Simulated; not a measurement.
Fl0.8+, 113.2 electrons, occupied as [Rn] 5f14 6d(3/2: 4, 5/2: 5.2) 7s2 7p2 (fractional occupations, a model configuration). Calculated with a radial shooting solver on a logarithmic mesh with Libxc functionals: Dirac Kohn-Sham, PBE, spin-unpolarised, spherical densities, finite nucleus; open shells fill j = l - 1/2 first; Fermi nuclear charge, rms radius 6.1 fm (estimated from 0.836 A^(1/3) + 0.57 fm).

Spin-orbit splittings of the eigenvalues, e(l+1/2) - e(l-1/2), with zeta = 2 splitting/(2l+1) and mean radii in bohr:

shell,occ.,splitting (eV),zeta (eV),<r> j=l-1/2,<r> j=l+1/2
2p,6,12010,8009,0.02992,0.04369
3p,6,2913,1942,0.09524,0.1198
3d,10,485.8,194.3,0.1020,0.1085
4p,6,834.7,556.5,0.2170,0.2615
4d,10,132.0,52.82,0.2527,0.2643
4f,14,39.07,11.16,0.2434,0.2488
5p,6,241.9,161.2,0.4437,0.5302
5d,10,33.80,13.52,0.5583,0.5836
5f,14,7.374,2.107,0.6664,0.6821
6p,6,52.74,35.16,0.9391,1.164
6d,9.2,4.433,1.773,1.471,1.577
7p,2,4.951,3.301,2.568,3.493

Timing: the calculation behind this took 0.22 s of wall time on one thread (processor not recorded).
